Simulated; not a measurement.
Relaxation of [closo-1-(OMe)B7H6]2- (CH9B7O²⁻) with RKS PBE-D4/def2-SVPD.

```sh
$ dft run in.yaml --threads 4 --pin off --events-out ev --progress --plain --max-ram 8704MiB
```

```yaml
crystal:
  periodic: [false, false, false]
  atoms:
    - {symbol: B, position_ang: [0.030260, -1.347330, 0.462910]}
    - {symbol: B, position_ang: [-0.115530, 0.035960, 1.333260]}
    - {symbol: B, position_ang: [-0.003270, 0.202690, -0.455810]}
    - {symbol: B, position_ang: [1.764050, 0.415070, -0.487430]}
    - {symbol: B, position_ang: [0.966570, 1.120170, 0.760590]}
    - {symbol: B, position_ang: [1.559170, -0.560970, 1.016570]}
    - {symbol: B, position_ang: [1.198610, -1.119110, -0.658030]}
    - {symbol: H, position_ang: [-0.634970, -2.392120, 0.640170]}
    - {symbol: H, position_ang: [-0.912720, 0.216180, 2.282090]}
    - {symbol: O, position_ang: [-1.073000, 0.733110, -1.476110]}
    - {symbol: C, position_ang: [-2.354760, 0.624220, -1.035100]}
    - {symbol: H, position_ang: [-2.655530, -0.424230, -0.830460]}
    - {symbol: H, position_ang: [-3.057160, 1.023270, -1.803220]}
    - {symbol: H, position_ang: [-2.540260, 1.188350, -0.097820]}
    - {symbol: H, position_ang: [2.667300, 0.937460, -1.166360]}
    - {symbol: H, position_ang: [1.147110, 2.277620, 1.190610]}
    - {symbol: H, position_ang: [2.417210, -0.979010, 1.819040]}
    - {symbol: H, position_ang: [1.596940, -1.951320, -1.494900]}
basis:
  gaussian: {orbitals: def2-SVPD}
total_charge: -2
hamiltonian: {xc: pbe, dispersion: d4}
scf: {lower_state_search: "off"}
output: {orbitals: {seedname: orbitals}}
relax: {f_tol: 0.02, max_steps: 100}
```

Run time 60 s (4 threads of Intel Xeon Platinum 8259CL on a shared host).

Positions (Å) and forces (eV/Å) at steps 1, 2, 3, 4, 7, 9, 10, 11, 13 of 13:

```xyz
18
step=1 energy=-7949.5258 eV
B     0.030   -1.347    0.463   -0.751   -1.157    0.199
B    -0.116    0.036    1.333   -0.930    0.184    1.102
B    -0.003    0.203   -0.456   -1.216    0.620   -1.179
B     1.764    0.415   -0.487    1.016    0.509   -0.689
B     0.967    1.120    0.761    0.183    1.234    0.383
B     1.559   -0.561    1.017    0.326   -0.193    0.364
B     1.199   -1.119   -0.658    0.440   -0.794   -0.901
H    -0.635   -2.392    0.640    0.183    0.302   -0.054
H    -0.913    0.216    2.282    0.237   -0.051   -0.288
O    -1.073    0.733   -1.476    2.146   -0.455    0.707
C    -2.355    0.624   -1.035   -0.579    0.022    0.028
H    -2.656   -0.424   -0.830   -0.171   -0.415    0.136
H    -3.057    1.023   -1.803   -0.168    0.096   -0.183
H    -2.540    1.188   -0.098   -0.126    0.184    0.410
H     2.667    0.937   -1.166   -0.205   -0.108    0.131
H     1.147    2.278    1.191   -0.054   -0.282   -0.128
H     2.417   -0.979    1.819   -0.225    0.110   -0.212
H     1.597   -1.951   -1.495   -0.106    0.192    0.172
18
step=2 energy=-7949.6762 eV
B     0.013   -1.358    0.459   -0.287   -0.466    0.083
B    -0.134    0.043    1.341   -0.353    0.076    0.446
B     0.001    0.204   -0.456   -0.965    0.501   -0.945
B     1.779    0.422   -0.497    0.414    0.193   -0.264
B     0.964    1.139    0.760    0.087    0.487    0.163
B     1.545   -0.557    1.011    0.298   -0.174    0.333
B     1.200   -1.127   -0.673    0.187   -0.321   -0.352
H    -0.650   -2.389    0.631    0.077    0.120   -0.022
H    -0.926    0.224    2.277    0.099   -0.019   -0.115
O    -1.034    0.724   -1.451    0.999   -0.307    0.540
C    -2.336    0.615   -1.020   -0.362    0.021    0.004
H    -2.649   -0.442   -0.819   -0.004   -0.120    0.034
H    -3.031    1.023   -1.799    0.000    0.020   -0.043
H    -2.536    1.175   -0.071    0.009    0.045    0.112
H     2.674    0.940   -1.172   -0.084   -0.043    0.055
H     1.140    2.289    1.179   -0.020   -0.113   -0.049
H     2.392   -0.973    1.809   -0.052    0.027   -0.052
H     1.590   -1.951   -1.508   -0.043    0.075    0.072
18
step=3 energy=-7949.7288 eV
B    -0.001   -1.360    0.455    0.041    0.013    0.019
B    -0.148    0.050    1.344    0.053   -0.011   -0.004
B    -0.013    0.215   -0.472   -0.068    0.065   -0.114
B     1.785    0.427   -0.504   -0.003   -0.023    0.026
B     0.961    1.151    0.757    0.030   -0.033    0.024
B     1.544   -0.560    1.017    0.013   -0.020    0.037
B     1.197   -1.129   -0.684    0.020   -0.004    0.035
H    -0.660   -2.382    0.624   -0.029   -0.049    0.008
H    -0.933    0.233    2.270   -0.039    0.010    0.046
O    -1.008    0.718   -1.428   -0.066    0.009   -0.011
C    -2.325    0.606   -1.010   -0.196    0.002    0.026
H    -2.637   -0.459   -0.819    0.062    0.059   -0.027
H    -3.009    1.026   -1.795    0.067   -0.023    0.038
H    -2.528    1.155   -0.049    0.056   -0.030   -0.069
H     2.675    0.940   -1.176    0.034    0.022   -0.025
H     1.136    2.295    1.169    0.008    0.048    0.019
H     2.385   -0.976    1.813    0.005   -0.001    0.002
H     1.579   -1.949   -1.515    0.014   -0.034   -0.030
18
step=4 energy=-7949.7311 eV
B     0.000   -1.361    0.457    0.016    0.018    0.005
B    -0.146    0.051    1.346    0.023   -0.004   -0.011
B    -0.016    0.219   -0.475   -0.020    0.025   -0.037
B     1.787    0.426   -0.504   -0.012   -0.012    0.010
B     0.965    1.152    0.759    0.007   -0.023    0.004
B     1.546   -0.561    1.019   -0.017    0.000   -0.005
B     1.198   -1.130   -0.684   -0.001    0.007    0.019
H    -0.660   -2.385    0.626   -0.006   -0.011    0.002
H    -0.931    0.234    2.276   -0.009    0.002    0.012
O    -1.015    0.722   -1.429    0.028   -0.003    0.005
C    -2.333    0.606   -1.013   -0.096   -0.008    0.028
H    -2.638   -0.459   -0.827    0.022    0.023   -0.012
H    -3.014    1.028   -1.797    0.028   -0.009    0.013
H    -2.532    1.151   -0.051    0.018   -0.013   -0.027
H     2.679    0.941   -1.176    0.008    0.006   -0.005
H     1.141    2.297    1.173    0.003    0.010    0.005
H     2.387   -0.978    1.814    0.003    0.000   -0.001
H     1.580   -1.952   -1.515    0.003   -0.008   -0.006
18
step=7 energy=-7949.7291 eV rejected
B    -0.039   -1.307    0.465    0.008    0.009    0.005
B    -0.124    0.099    1.371    0.007   -0.009   -0.005
B    -0.013    0.284   -0.452   -0.002   -0.012    0.001
B     1.795    0.424   -0.503    0.001    0.004    0.002
B     1.016    1.166    0.780    0.002   -0.002   -0.003
B     1.540   -0.569    1.014    0.007    0.000    0.014
B     1.152   -1.111   -0.687    0.000    0.011   -0.003
H    -0.732   -2.312    0.634    0.002    0.008    0.000
H    -0.889    0.298    2.315    0.002   -0.001   -0.002
O    -1.010    0.826   -1.385   -0.313   -0.094    0.126
C    -2.335    0.547   -1.034    0.148   -0.042    0.052
H    -2.543   -0.562   -0.976    0.063    0.234   -0.008
H    -3.020    0.992   -1.800    0.012   -0.013    0.017
H    -2.614    0.969   -0.025    0.076   -0.088   -0.188
H     2.698    0.916   -1.178    0.000   -0.003   -0.003
H     1.241    2.300    1.201   -0.001   -0.010   -0.002
H     2.380   -1.020    1.793   -0.009    0.002   -0.006
H     1.496   -1.939   -1.530   -0.003    0.005    0.003
18
step=9 energy=-7949.7321 eV rejected
B    -0.035   -1.311    0.467    0.002    0.004    0.007
B    -0.122    0.096    1.373    0.005   -0.005   -0.003
B    -0.014    0.279   -0.451   -0.002    0.002   -0.001
B     1.794    0.424   -0.503    0.000    0.003    0.001
B     1.014    1.165    0.779   -0.002   -0.003   -0.003
B     1.542   -0.568    1.014    0.000    0.000    0.006
B     1.154   -1.111   -0.686    0.001    0.001   -0.001
H    -0.726   -2.316    0.638    0.000    0.002    0.000
H    -0.887    0.293    2.317    0.000    0.000    0.000
O    -1.013    0.818   -1.383   -0.144   -0.042    0.058
C    -2.336    0.551   -1.037    0.068   -0.015    0.018
H    -2.552   -0.552   -0.977    0.029    0.100   -0.005
H    -3.017    1.000   -1.803    0.007   -0.008    0.013
H    -2.612    0.973   -0.031    0.036   -0.037   -0.085
H     2.693    0.918   -1.182    0.001   -0.001   -0.001
H     1.236    2.300    1.200    0.000   -0.004   -0.001
H     2.382   -1.017    1.794   -0.002    0.000   -0.004
H     1.499   -1.940   -1.529   -0.001    0.002    0.001
18
step=10 energy=-7949.7327 eV
B    -0.026   -1.324    0.465    0.000    0.000    0.000
B    -0.128    0.084    1.367    0.000   -0.001    0.000
B    -0.016    0.264   -0.457    0.001    0.002   -0.007
B     1.792    0.425   -0.503   -0.001    0.000    0.000
B     1.002    1.161    0.775    0.002    0.000    0.000
B     1.543   -0.566    1.016    0.000    0.000    0.001
B     1.165   -1.116   -0.686    0.000    0.001    0.000
H    -0.709   -2.334    0.636    0.000    0.000    0.000
H    -0.898    0.278    2.308    0.000    0.000    0.001
O    -1.014    0.794   -1.396   -0.021   -0.011    0.023
C    -2.336    0.565   -1.031    0.020    0.004   -0.005
H    -2.573   -0.528   -0.940    0.003    0.008   -0.003
H    -3.016    1.006   -1.802   -0.004   -0.001    0.001
H    -2.591    1.019   -0.037    0.001   -0.004   -0.008
H     2.690    0.924   -1.180    0.000    0.000   -0.001
H     1.213    2.299    1.194    0.000   -0.001    0.000
H     2.385   -1.008    1.798   -0.002    0.001   -0.001
H     1.519   -1.943   -1.525   -0.001    0.000    0.000
18
step=11 energy=-7949.7327 eV
B    -0.034   -1.312    0.469    0.001    0.001    0.002
B    -0.122    0.094    1.374    0.002   -0.002   -0.001
B    -0.015    0.277   -0.450   -0.003    0.004   -0.005
B     1.793    0.425   -0.503   -0.001    0.000    0.000
B     1.013    1.164    0.779   -0.001   -0.001   -0.002
B     1.543   -0.568    1.015    0.001   -0.001    0.002
B     1.155   -1.112   -0.686    0.000    0.001    0.000
H    -0.723   -2.318    0.640    0.001    0.002    0.000
H    -0.886    0.291    2.319    0.001    0.000   -0.001
O    -1.014    0.816   -1.383   -0.052   -0.019    0.029
C    -2.336    0.552   -1.038    0.028   -0.007    0.009
H    -2.554   -0.548   -0.980    0.011    0.043   -0.002
H    -3.016    1.003   -1.805    0.001   -0.004    0.005
H    -2.611    0.975   -0.034    0.013   -0.017   -0.037
H     2.691    0.918   -1.183    0.000    0.000    0.000
H     1.234    2.300    1.200    0.000   -0.002   -0.001
H     2.385   -1.016    1.793   -0.001    0.000   -0.001
H     1.499   -1.940   -1.528   -0.001    0.002    0.001
18
step=13 energy=-7949.7329 eV
B    -0.034   -1.312    0.470    0.000    0.001    0.000
B    -0.121    0.095    1.375    0.001   -0.001    0.000
B    -0.016    0.277   -0.448    0.001    0.002   -0.001
B     1.792    0.425   -0.503   -0.001   -0.001    0.000
B     1.013    1.165    0.780    0.000    0.000   -0.001
B     1.544   -0.568    1.015   -0.001   -0.001   -0.001
B     1.154   -1.111   -0.685    0.000    0.001    0.001
H    -0.723   -2.318    0.642    0.000    0.000    0.000
H    -0.884    0.291    2.321    0.000    0.000    0.000
O    -1.015    0.816   -1.381   -0.005   -0.002    0.006
C    -2.336    0.552   -1.040    0.007    0.000    0.001
H    -2.554   -0.547   -0.986    0.000    0.002    0.000
H    -3.016    1.005   -1.805   -0.003    0.000   -0.001
H    -2.612    0.970   -0.036    0.000   -0.001   -0.003
H     2.690    0.918   -1.184    0.000    0.000    0.000
H     1.235    2.300    1.201    0.000    0.000    0.000
H     2.385   -1.017    1.792    0.000    0.000    0.000
H     1.497   -1.939   -1.528    0.000    0.000    0.000
```

A multiply charged anion in the gas phase is held together partly by the finite basis. The highest occupied level of the charge -2 singlet lies above zero (up to 3.43 eV). The electron is either unbound and held by the finite basis, or the level is raised by self-interaction error.
